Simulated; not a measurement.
The numbers below are computed, except where a source is named.
Ra63+, configuration [Ar] 3d7. Code: a radial shooting solver on a logarithmic mesh with Libxc functionals. Model: Dirac Kohn-Sham, PBEsol, spin-unpolarised, spherical densities, finite nucleus; open shells fill j = l - 1/2 first; Fermi nuclear charge, rms radius 5.7211 fm.

Radial electron density D(r) = 4 pi r^2 rho(r):

| r (bohr) | D(r) (e/bohr) |
|---|---|
| 0.001875 | 40.58 |
| 0.002081 | 45.91 |
| 0.002327 | 52.21 |
| 0.002582 | 58.56 |
| 0.002888 | 65.90 |
| 0.003205 | 73.11 |
| 0.003585 | 81.22 |
| 0.003977 | 88.92 |
| 0.004449 | 97.22 |
| 0.004936 | 104.7 |
| 0.005521 | 112.3 |
| 0.006176 | 119.2 |
| 0.006853 | 124.5 |
| 0.007665 | 128.8 |
| 0.008505 | 131.4 |
| 0.009513 | 132.4 |
| 0.01056 | 131.6 |
| 0.01181 | 129.3 |
| 0.0131 | 126.0 |
| 0.01465 | 121.9 |
| 0.01626 | 118.3 |
| 0.01819 | 115.7 |
| 0.02018 | 115.2 |
| 0.02257 | 117.4 |
| 0.02504 | 122.4 |
| 0.02801 | 130.5 |
| 0.03108 | 139.6 |
| 0.03477 | 149.5 |
| 0.03858 | 156.8 |
| 0.04315 | 160.5 |
| 0.04788 | 158.7 |
| 0.05355 | 151.1 |
| 0.0599 | 138.9 |
| 0.06646 | 126.0 |
| 0.07434 | 114.0 |
| 0.08249 | 107.4 |
| 0.09226 | 106.7 |
| 0.1024 | 110.8 |
| 0.1145 | 116.8 |
| 0.1271 | 119.5 |
| 0.1421 | 115.3 |
| 0.1577 | 103.3 |
| 0.1764 | 83.15 |
| 0.1957 | 61.40 |
| 0.2189 | 39.24 |
| 0.2429 | 22.90 |
| 0.2717 | 11.09 |
| 0.3015 | 4.888 |
| 0.3372 | 1.700 |
| 0.3741 | 0.5333 |
| 0.4185 | 0.1238 |
| 0.4643 | 0.02566 |
| 0.5194 | 0.003635 |

D(r) has 3 maxima, at r = 0.00951, 0.0438, 0.127 bohr, and minima at 0.0195, 0.0886 bohr, inside which lie 2.07, 11.27 electrons.

Timing: the calculation behind this took 0.07 s on one thread (processor not recorded).
